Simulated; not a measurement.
These are the eigenvalues of the occupied orbitals of an atom or ion with whole-number occupations (hartree). Method: Dirac Kohn-Sham, PBE, spin-unpolarised, spherical densities, finite nucleus; Fermi nuclear charge, rms radius of each element as measured or else 0.836 A^(1/3) + 0.57 fm; computed with a radial shooting solver on a logarithmic mesh with Libxc functionals.

| orbital | eigenvalue |
|---|---|
| 1s1/2 | -4524.288 |
| 2s1/2 | -888.2784 |
| 2p1/2 | -859.8946 |
| 2p3/2 | -703.1501 |
| 3s1/2 | -258.1778 |
| 3p1/2 | -245.0631 |
| 3p3/2 | -208.5608 |
| 3d3/2 | -187.6486 |
| 3d5/2 | -180.3075 |
| 4s1/2 | -96.99179 |
| 4p1/2 | -90.98169 |
| 4p3/2 | -80.90355 |
| 4d3/2 | -71.30099 |
| 4d5/2 | -69.39956 |
| 4f5/2 | -56.91818 |
| 4f7/2 | -56.38395 |

Which element is it, and in what charge state? The configuration may be excited. Open shells, if any, fill j = l - 1/2 first.

Answer. Z = 94, plutonium, charge +36: Pu36+ in [Kr] 4d10 4f12. The list shows which subshells hold electrons but not how many an open one holds; the 1s level, -4524.3 hartree, gives Z - s = 95.1 by -(Z - s)^2/2, which with screening and relativity narrows Z to a few neighbours, and the depths of the outer levels then fix element, charge and occupations together.

Run time: the run behind this took 0.13 s of wall time on one thread (processor not recorded).
